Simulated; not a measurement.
# Nudged elastic band run: CH₈AlBF₂Si₂

Input:

```yaml
crystal:
  periodic: [false, false, false]
  atoms:
    - { symbol: C, position_ang: [-1.019987, -1.95875, 1.240751] }
    - { symbol: B, position_ang: [-0.404665, -0.582886, 0.864029] }
    - { symbol: Al, position_ang: [1.33327, 0.296878, -0.091252] }
    - { symbol: Si, position_ang: [1.274868, 0.367849, -2.566917] }
    - { symbol: Si, position_ang: [-1.170284, 1.295778, 1.250362] }
    - { symbol: F, position_ang: [-1.099371, 1.920398, 2.829361] }
    - { symbol: F, position_ang: [0.316655, 1.998167, 0.503126] }
    - { symbol: H, position_ang: [-0.560635, -2.804861, 0.719429] }
    - { symbol: H, position_ang: [-0.82205, -2.105653, 2.320924] }
    - { symbol: H, position_ang: [-2.111541, -2.023923, 1.135312] }
    - { symbol: H, position_ang: [2.725738, 0.374448, 0.707869] }
    - { symbol: H, position_ang: [-0.124216, 0.528305, -3.116948] }
    - { symbol: H, position_ang: [2.091849, 1.487764, -3.162109] }
    - { symbol: H, position_ang: [1.803784, -0.91724, -3.159418] }
    - { symbol: H, position_ang: [-2.255114, 2.073225, 0.554882] }
basis:
  gaussian: { orbitals: "6-31G" }
hamiltonian:
  xc: b3lyp
neb:
  order_check: false
  images: 5
  f_tol: 0.05
  max_iterations: 60
  final_atoms:
    - { symbol: C, position_ang: [-1.00490619, -1.94640198, 1.25845716] }
    - { symbol: B, position_ang: [-0.38655554, -0.56321703, 0.91347065] }
    - { symbol: Al, position_ang: [1.33892729, 0.34316042, -0.04066103] }
    - { symbol: Si, position_ang: [1.35467128, 0.31551416, -2.51749087] }
    - { symbol: Si, position_ang: [-1.22477986, 1.30030817, 1.21448032] }
    - { symbol: F, position_ang: [-1.20363835, 1.9808776, 2.77175238] }
    - { symbol: F, position_ang: [0.25254528, 2.02511371, 0.4689108] }
    - { symbol: H, position_ang: [-1.87028645, -2.12236364, 0.59287265] }
    - { symbol: H, position_ang: [-0.31596306, -2.78601378, 1.12374029] }
    - { symbol: H, position_ang: [-1.41670705, -1.98784919, 2.27778197] }
    - { symbol: H, position_ang: [2.70761029, 0.50148214, 0.78640744] }
    - { symbol: H, position_ang: [-0.03543133, 0.31000129, -3.11216537] }
    - { symbol: H, position_ang: [2.07221207, 1.4877681, -3.1399792] }
    - { symbol: H, position_ang: [2.02716063, -0.9318398, -3.0411267] }
    - { symbol: H, position_ang: [-2.316558, 2.02295883, 0.47295052] }
  initial_path:
    images:
      - { positions_ang: [[-1.019987, -1.95875, 1.240751], [-0.404665, -0.582886, 0.864029], [1.33327, 0.296878, -0.091252], [1.274868, 0.367849, -2.566917], [-1.170284, 1.295778, 1.250362], [-1.099371, 1.920398, 2.829361], [0.316655, 1.998167, 0.503126], [-0.560635, -2.804861, 0.719429], [-0.82205, -2.105653, 2.320924], [-2.111541, -2.023923, 1.135312], [2.725738, 0.374448, 0.707869], [-0.124216, 0.528305, -3.116948], [2.091849, 1.487764, -3.162109], [1.803784, -0.91724, -3.159418], [-2.255114, 2.073225, 0.554882]] }
      - { positions_ang: [[-0.90036597, -1.83190947, 1.40352321], [-0.38972911, -0.52278138, 0.79550203], [1.19739867, -0.069326, -0.35847209], [1.36393892, 0.53990954, -2.52861482], [-1.16201855, 1.31908847, 1.08551351], [-1.46073524, 1.771532, 2.5863836], [0.245799, 2.17162295, 0.65066564], [-0.74609783, -2.66445637, 0.87808766], [-0.47186057, -2.01637584, 2.30727781], [-1.8813701, -1.73107874, 1.58980567], [2.35528508, -0.5015337, 0.14423084], [-0.10028325, 0.37024932, -2.80028981], [2.06599957, 1.67831065, -2.69482521], [2.00039099, -0.48790597, -3.24732897], [-2.1380506, 1.92415353, 0.21794193]] }
      - { positions_ang: [[-0.78074493, -1.70506894, 1.56629542], [-0.37479322, -0.46267675, 0.72697505], [1.06152734, -0.43552999, -0.62569217], [1.45300983, 0.71197007, -2.49031264], [-1.15375311, 1.34239895, 0.92066503], [-1.82209948, 1.62266601, 2.34340619], [0.17494299, 2.34507891, 0.79820528], [-0.93156067, -2.52405175, 1.03674632], [-0.12167113, -1.92709869, 2.29363162], [-1.6511992, -1.43823448, 2.04429935], [1.98483216, -1.3775154, -0.41940732], [-0.07635049, 0.21219365, -2.48363162], [2.04015013, 1.86885731, -2.22754142], [2.19699798, -0.05857194, -3.33523994], [-2.0209872, 1.77508205, -0.11899814]] }
      - { positions_ang: [[-0.6611239, -1.57822842, 1.72906763], [-0.35985732, -0.40257213, 0.65844808], [0.92565601, -0.80173399, -0.89291226], [1.54208075, 0.88403061, -2.45201046], [-1.14548766, 1.36570942, 0.75581654], [-2.18346372, 1.47380001, 2.10042879], [0.10408699, 2.51853486, 0.94574492], [-1.1170235, -2.38364712, 1.19540499], [0.2285183, -1.83782153, 2.27998543], [-1.4210283, -1.14539022, 2.49879302], [1.61437924, -2.2534971, -0.98304548], [-0.05241774, 0.05413797, -2.16697343], [2.0143007, 2.05940396, -1.76025762], [2.39360497, 0.37076209, -3.42315091], [-1.90392381, 1.62601058, -0.45593821]] }
      - { positions_ang: [[-0.775718, -1.70095294, 1.57219747], [-0.36875673, -0.45612043, 0.7434556], [1.0634131, -0.42010252, -0.60882852], [1.47961092, 0.69452513, -2.47383726], [-1.17191839, 1.34390901, 0.90870447], [-1.85685527, 1.64282588, 2.32420332], [0.15357308, 2.35406115, 0.78680021], [-1.36811115, -2.29655263, 0.99456088], [0.04702452, -2.15388561, 1.89457038], [-1.41958788, -1.42620987, 2.42512267], [1.97878959, -1.33517069, -0.39322784], [-0.0467556, 0.13942575, -2.48203741], [2.03360449, 1.86885868, -2.22016482], [2.27145686, -0.06343854, -3.29580951], [-2.04146854, 1.75832666, -0.14630864]] }
      - { positions_ang: [[-0.8903121, -1.82367746, 1.41532731], [-0.37765613, -0.50966873, 0.82846312], [1.20117019, -0.03847105, -0.32474478], [1.4171411, 0.50501964, -2.49566407], [-1.19834912, 1.32210859, 1.06159239], [-1.53024681, 1.81185174, 2.54797785], [0.20305918, 2.18958743, 0.6278555], [-1.6191988, -2.20945813, 0.79371677], [-0.13446927, -2.4699497, 1.50915534], [-1.41814747, -1.70702953, 2.35145232], [2.34319994, -0.41684427, 0.1965898], [-0.04109346, 0.22471352, -2.79710139], [2.05290828, 1.67831339, -2.68007201], [2.14930875, -0.49763917, -3.1684681], [-2.17901327, 1.89064275, 0.16332094]] }
      - { positions_ang: [[-1.00490619, -1.94640198, 1.25845716], [-0.38655554, -0.56321703, 0.91347065], [1.33892729, 0.34316042, -0.04066103], [1.35467128, 0.31551416, -2.51749087], [-1.22477986, 1.30030817, 1.21448032], [-1.20363835, 1.9808776, 2.77175238], [0.25254528, 2.02511371, 0.4689108], [-1.87028645, -2.12236364, 0.59287265], [-0.31596306, -2.78601378, 1.12374029], [-1.41670705, -1.98784919, 2.27778197], [2.70761029, 0.50148214, 0.78640744], [-0.03543133, 0.31000129, -3.11216537], [2.07221207, 1.4877681, -3.1399792], [2.02716063, -0.9318398, -3.0411267], [-2.316558, 2.02295883, 0.47295052]] }
```

Run as:

```bash
$ dft run input.yaml --threads 2 --pin off --max-ram 3072MiB --backend cpu --events-out ev --progress --plain --runs-dir out
```

Output, in part (warnings, iteration lines):

```
NEB end point (image 0): max|allowed force component| = 1.702e-2 eV/Å (the criterion of neb.relax_end_points is 1.000e-2)
NEB end point (image 6): max|allowed force component| = 1.468e-2 eV/Å (the criterion of neb.relax_end_points is 1.000e-2)
NEB iter   1: max|band force component| = 5.592e0 eV/Å  barrier→ = 4.4845 eV  barrier← = 4.4824 eV  Δτ_max = 0.2000 Å  (184 SCF iters)
NEB iter   2: max|band force component| = 3.267e0 eV/Å  barrier→ = 2.3657 eV  barrier← = 2.3635 eV  Δτ_max = 0.2000 Å  (146 SCF iters)
NEB iter   3: max|band force component| = 2.087e0 eV/Å  barrier→ = 1.3477 eV  barrier← = 1.3456 eV  Δτ_max = 0.2000 Å  (145 SCF iters)
NEB iter   4: max|band force component| = 1.112e0 eV/Å  barrier→ = 0.8320 eV  barrier← = 0.8299 eV  Δτ_max = 0.2000 Å  (142 SCF iters)
NEB iter   5: max|band force component| = 4.391e-1 eV/Å  barrier→ = 0.7358 eV  barrier← = 0.7336 eV  CI = image 3  Δτ_max = 0.2000 Å  (140 SCF iters)
NEB iter   6: max|band force component| = 4.348e-1 eV/Å  barrier→ = 0.6736 eV  barrier← = 0.6715 eV  CI = image 3  Δτ_max = 0.1993 Å  (130 SCF iters)
NEB iter   7: max|band force component| = 7.022e-1 eV/Å  barrier→ = 0.6137 eV  barrier← = 0.6115 eV  CI = image 3  Δτ_max = 0.1002 Å  (134 SCF iters)
NEB iter   8: max|band force component| = 3.376e-1 eV/Å  barrier→ = 0.5865 eV  barrier← = 0.5844 eV  CI = image 3  Δτ_max = 0.1989 Å  (127 SCF iters)
NEB iter   9: max|band force component| = 2.424e-1 eV/Å  barrier→ = 0.5435 eV  barrier← = 0.5413 eV  CI = image 3  Δτ_max = 0.1987 Å  (134 SCF iters)
NEB iter  10: max|band force component| = 1.637e-1 eV/Å  barrier→ = 0.5190 eV  barrier← = 0.5169 eV  CI = image 3  Δτ_max = 0.1992 Å  (132 SCF iters)
NEB iter  11: max|band force component| = 9.878e-2 eV/Å  barrier→ = 0.5089 eV  barrier← = 0.5067 eV  CI = image 3  Δτ_max = 0.1904 Å  (135 SCF iters)
NEB iter  12: max|band force component| = 3.367e-1 eV/Å  barrier→ = 0.5032 eV  barrier← = 0.5011 eV  CI = image 3  Δτ_max = 0.0956 Å  (142 SCF iters)
NEB iter  13: max|band force component| = 8.762e-2 eV/Å  barrier→ = 0.4967 eV  barrier← = 0.4946 eV  CI = image 3  Δτ_max = 0.0905 Å  (126 SCF iters)
NEB iter  14: max|band force component| = 9.118e-2 eV/Å  barrier→ = 0.4940 eV  barrier← = 0.4919 eV  CI = image 3  Δτ_max = 0.0456 Å  (131 SCF iters)
NEB iter  15: max|band force component| = 4.383e-2 eV/Å  barrier→ = 0.4921 eV  barrier← = 0.4900 eV  CI = image 3  Δτ_max = 0.0434 Å  (130 SCF iters)
NEB iter  16: max|band force component| = 1.035e-1 eV/Å  barrier→ = 0.4907 eV  barrier← = 0.4886 eV  CI = image 3  Δτ_max = 0.0908 Å  (26 SCF iters)
NEB iter  17: max|band force component| = 6.711e-2 eV/Å  barrier→ = 0.4902 eV  barrier← = 0.4881 eV  CI = image 3  Δτ_max = 0.0724 Å  (125 SCF iters)
NEB iter  18: max|band force component| = 6.604e-2 eV/Å  barrier→ = 0.4892 eV  barrier← = 0.4870 eV  CI = image 3  Δτ_max = 0.0362 Å  (125 SCF iters)
NEB iter  19: max|band force component| = 5.762e-2 eV/Å  barrier→ = 0.4879 eV  barrier← = 0.4857 eV  CI = image 3  Δτ_max = 0.0362 Å  (128 SCF iters)
NEB iter  20: max|band force component| = 3.751e-2 eV/Å  barrier→ = 0.4864 eV  barrier← = 0.4843 eV  CI = image 3  Δτ_max = 0.0362 Å  (123 SCF iters)
NEB iter  21: max|band force component| = 1.146e-1 eV/Å  barrier→ = 0.4849 eV  barrier← = 0.4827 eV  CI = image 3  Δτ_max = 0.0725 Å  (25 SCF iters)
NEB iter  22: max|band force component| = 5.410e-2 eV/Å  barrier→ = 0.4813 eV  barrier← = 0.4792 eV  CI = image 3  Δτ_max = 0.1453 Å  (128 SCF iters)
NEB iter  23: max|band force component| = 1.234e-1 eV/Å  barrier→ = 0.4727 eV  barrier← = 0.4705 eV  CI = image 3  Δτ_max = 0.0725 Å  (129 SCF iters)
NEB iter  24: max|band force component| = 1.218e-1 eV/Å  barrier→ = 0.4673 eV  barrier← = 0.4651 eV  CI = image 3  Δτ_max = 0.0725 Å  (128 SCF iters)
NEB iter  25: max|band force component| = 1.374e-1 eV/Å  barrier→ = 0.4615 eV  barrier← = 0.4594 eV  CI = image 3  Δτ_max = 0.0362 Å  (128 SCF iters)
NEB iter  26: max|band force component| = 1.212e-1 eV/Å  barrier→ = 0.4586 eV  barrier← = 0.4565 eV  CI = image 3  Δτ_max = 0.0362 Å  (125 SCF iters)
NEB iter  27: max|band force component| = 9.483e-2 eV/Å  barrier→ = 0.4565 eV  barrier← = 0.4544 eV  CI = image 3  Δτ_max = 0.0362 Å  (129 SCF iters)
NEB iter  28: max|band force component| = 1.027e-1 eV/Å  barrier→ = 0.4566 eV  barrier← = 0.4544 eV  CI = image 3  Δτ_max = 0.0362 Å  (127 SCF iters)
NEB iter  29: max|band force component| = 1.089e-1 eV/Å  barrier→ = 0.4599 eV  barrier← = 0.4577 eV  CI = image 3  Δτ_max = 0.0724 Å  (124 SCF iters)
NEB iter  30: max|band force component| = 1.217e-1 eV/Å  barrier→ = 0.4668 eV  barrier← = 0.4647 eV  CI = image 3  Δτ_max = 0.0723 Å  (126 SCF iters)
NEB iter  31: max|band force component| = 1.554e-1 eV/Å  barrier→ = 0.4770 eV  barrier← = 0.4748 eV  CI = image 3  Δτ_max = 0.0362 Å  (125 SCF iters)
NEB iter  32: max|band force component| = 1.232e-1 eV/Å  barrier→ = 0.4790 eV  barrier← = 0.4769 eV  CI = image 3  Δτ_max = 0.0362 Å  (127 SCF iters)
NEB iter  33: max|band force component| = 1.212e-1 eV/Å  barrier→ = 0.4803 eV  barrier← = 0.4781 eV  CI = image 3  Δτ_max = 0.0362 Å  (127 SCF iters)
NEB iter  34: max|band force component| = 1.364e-1 eV/Å  barrier→ = 0.4816 eV  barrier← = 0.4794 eV  CI = image 3  Δτ_max = 0.0722 Å  (129 SCF iters)
NEB iter  35: max|band force component| = 1.636e-1 eV/Å  barrier→ = 0.4839 eV  barrier← = 0.4818 eV  CI = image 3  Δτ_max = 0.0724 Å  (127 SCF iters)
NEB iter  36: max|band force component| = 1.773e-1 eV/Å  barrier→ = 0.4835 eV  barrier← = 0.4814 eV  CI = image 3  Δτ_max = 0.0723 Å  (126 SCF iters)
NEB iter  37: max|band force component| = 2.011e-1 eV/Å  barrier→ = 0.4854 eV  barrier← = 0.4833 eV  CI = image 3  Δτ_max = 0.0724 Å  (126 SCF iters)
NEB iter  38: max|band force component| = 2.080e-1 eV/Å  barrier→ = 0.4832 eV  barrier← = 0.4810 eV  CI = image 3  Δτ_max = 0.0725 Å  (127 SCF iters)
NEB iter  39: max|band force component| = 2.085e-1 eV/Å  barrier→ = 0.4807 eV  barrier← = 0.4785 eV  CI = image 3  Δτ_max = 0.0724 Å  (125 SCF iters)
NEB iter  40: max|band force component| = 2.531e-1 eV/Å  barrier→ = 0.4844 eV  barrier← = 0.4822 eV  CI = image 3  Δτ_max = 0.1454 Å  (128 SCF iters)
NEB iter  41: max|band force component| = 2.998e-1 eV/Å  barrier→ = 0.4866 eV  barrier← = 0.4845 eV  CI = image 3  Δτ_max = 0.1455 Å  (137 SCF iters)
NEB iter  42: max|band force component| = 3.979e-1 eV/Å  barrier→ = 0.4988 eV  barrier← = 0.4967 eV  CI = image 3  Δτ_max = 0.1451 Å  (132 SCF iters)
NEB iter  43: max|band force component| = 5.948e-1 eV/Å  barrier→ = 0.5332 eV  barrier← = 0.5310 eV  CI = image 3  Δτ_max = 0.1454 Å  (129 SCF iters)
NEB iter  44: max|band force component| = 8.185e-1 eV/Å  barrier→ = 0.5875 eV  barrier← = 0.5854 eV  CI = image 3  Δτ_max = 0.1986 Å  (127 SCF iters)
NEB iter  45: max|band force component| = 9.442e-1 eV/Å  barrier→ = 0.7008 eV  barrier← = 0.6987 eV  CI = image 3  Δτ_max = 0.1977 Å  (132 SCF iters)
NEB iter  46: max|band force component| = 1.074e0 eV/Å  barrier→ = 0.7467 eV  barrier← = 0.7445 eV  CI = image 3  Δτ_max = 0.2000 Å  (138 SCF iters)
NEB iter  47: max|band force component| = 1.053e0 eV/Å  barrier→ = 0.7264 eV  barrier← = 0.7243 eV  CI = image 3  Δτ_max = 0.2000 Å  (140 SCF iters)
NEB iter  48: max|band force component| = 8.583e-1 eV/Å  barrier→ = 0.7111 eV  barrier← = 0.7090 eV  CI = image 3  Δτ_max = 0.2000 Å  (137 SCF iters)
NEB iter  49: max|band force component| = 8.010e-1 eV/Å  barrier→ = 0.6324 eV  barrier← = 0.6303 eV  CI = image 3  Δτ_max = 0.1987 Å  (135 SCF iters)
NEB iter  50: max|band force component| = 8.620e-1 eV/Å  barrier→ = 0.6644 eV  barrier← = 0.6623 eV  CI = image 3  Δτ_max = 0.1999 Å  (135 SCF iters)
NEB iter  51: max|band force component| = 1.475e0 eV/Å  barrier→ = 0.7065 eV  barrier← = 0.7044 eV  CI = image 3  Δτ_max = 0.1001 Å  (140 SCF iters)
NEB iter  52: max|band force component| = 7.316e-1 eV/Å  barrier→ = 0.6295 eV  barrier← = 0.6274 eV  CI = image 3  Δτ_max = 0.2000 Å  (136 SCF iters)
NEB iter  53: max|band force component| = 9.024e-1 eV/Å  barrier→ = 0.5650 eV  barrier← = 0.5628 eV  CI = image 3  Δτ_max = 0.2000 Å  (133 SCF iters)
NEB iter  54: max|band force component| = 1.154e0 eV/Å  barrier→ = 0.5451 eV  barrier← = 0.5430 eV  CI = image 3  Δτ_max = 0.1988 Å  (133 SCF iters)
NEB iter  55: max|band force component| = 1.298e0 eV/Å  barrier→ = 0.5490 eV  barrier← = 0.5468 eV  CI = image 3  Δτ_max = 0.1982 Å  (138 SCF iters)
NEB iter  56: max|band force component| = 1.205e0 eV/Å  barrier→ = 0.5311 eV  barrier← = 0.5290 eV  CI = image 3  Δτ_max = 0.1998 Å  (138 SCF iters)
NEB iter  57: max|band force component| = 5.113e-1 eV/Å  barrier→ = 0.4390 eV  barrier← = 0.4368 eV  CI = image 3  Δτ_max = 0.1985 Å  (130 SCF iters)
NEB iter  58: max|band force component| = 2.808e-1 eV/Å  barrier→ = 0.3956 eV  barrier← = 0.3934 eV  CI = image 3  Δτ_max = 0.2000 Å  (136 SCF iters)
NEB iter  59: max|band force component| = 2.911e-1 eV/Å  barrier→ = 0.3697 eV  barrier← = 0.3675 eV  CI = image 3  Δτ_max = 0.1005 Å  (141 SCF iters)
NEB iter  60: max|band force component| = 2.494e-1 eV/Å  barrier→ = 0.3542 eV  barrier← = 0.3520 eV  CI = image 3  Δτ_max = 0.1002 Å  (125 SCF iters)
Error: NEB band did not converge after 60 iterations: max|band force component| = 2.49e-1 eV/Å (threshold 5.0e-2), which iteration 20 met ahead of a move of the climbing image (`neb.f_tol`); raise `neb.max_iterations` in a new run, which can start from the last band evaluated (`neb.initial_path`, …
```

It did not converge within its limit. The band force fell under the threshold earlier too, but the program's further tests of the path sent the band on. The band didn't meet its force threshold, so its energies are provisional: the largest band force was still 0.25 eV/Å, and over the last iterations the top moved between 0.35 and 0.40 eV. Neighbouring images lie up to 2.5 Å apart, so the band is torn or far too coarse. Limits of this set-up: no polarisation functions.

Final band:

```json
{"image": "0", "path coordinate (Å)": "0.00", "energy (kJ/mol)": "0.0"}
{"image": "1", "path coordinate (Å)": "2.48", "energy (kJ/mol)": "2.6"}
{"image": "2", "path coordinate (Å)": "4.94", "energy (kJ/mol)": "4.8"}
{"image": "3", "path coordinate (Å)": "7.41", "energy (kJ/mol)": "34.2"}
{"image": "4", "path coordinate (Å)": "9.18", "energy (kJ/mol)": "7.9"}
{"image": "5", "path coordinate (Å)": "10.95", "energy (kJ/mol)": "2.4"}
{"image": "6", "path coordinate (Å)": "12.73", "energy (kJ/mol)": "0.2"}
```

Run time: 11 min on 2 threads of Intel(R) Xeon(R) 6975P-C (Granite Rapids), with other jobs on the host, peak memory 0.28 GiB.
